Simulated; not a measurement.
Values are calculated unless marked as measured or tabulated.
Species: Tl+. Configuration: [Xe] 4f14 5d10 6s1.5 6d0.5 (fractional occupations, a model configuration). Code: a radial shooting solver on a logarithmic mesh with Libxc functionals. Model: non-relativistic Kohn-Sham, r2SCAN, spin-unpolarised, spherical densities, point nucleus; meta-GGA in the generalised Kohn-Sham scheme; relativity is left out, which matters for an element this heavy.

Radial electron density D(r) = 4 pi r^2 rho(r):

```
   r/bohr * D(r) (the largest magnitude, 146, reaches the edge; | marks zero)
 0.002324 |      *
  0.00275 |        *
 0.003253 |          *
 0.003848 |             *
 0.004515 |                 *
 0.005341 |                     *
 0.006319 |                         *
 0.007415 |                             *
 0.008771 |                                 *
  0.01038 |                                    *
  0.01218 |                                      *
   0.0144 |                                      *
  0.01704 |                                     *
  0.01999 |                                    *
  0.02365 |                                   *
  0.02798 |                                    *
  0.03283 |                                       *
  0.03884 |                                             *
  0.04595 |                                                   *
  0.05392 |                                                      *
  0.06378 |                                                     *
  0.07545 |                                                 *
  0.08854 |                                              *
   0.1047 |                                             *
   0.1239 |                                                *
   0.1466 |                                                   *
    0.172 |                                                *
   0.2035 |                                       *
   0.2407 |                               *
   0.2824 |                              *
   0.3341 |                                 *
   0.3952 |                                  *
   0.4638 |                            *
   0.5487 |                   *
    0.649 |           *
   0.7616 |        *
    0.901 |        *
    1.066 |       *
    1.251 |     *
     1.48 |   *
     1.75 | *
    2.054 |*
     2.43 |*
    2.874 *
    3.373 *
     3.99 *
     4.72 *
    5.583 *
    6.552 *
     7.75 *
    9.168 *
    10.76 *
    12.73 *
    15.06 *
```

D(r) has 4 maxima, at r = 0.0140, 0.0575, 0.147, 0.371 bohr, and minima at 0.0242, 0.0982, 0.267 bohr, inside which lie 1.93, 11.46, 30.54 electrons.

The run behind this needed 0.19 s (wall time) on one thread (processor not recorded).
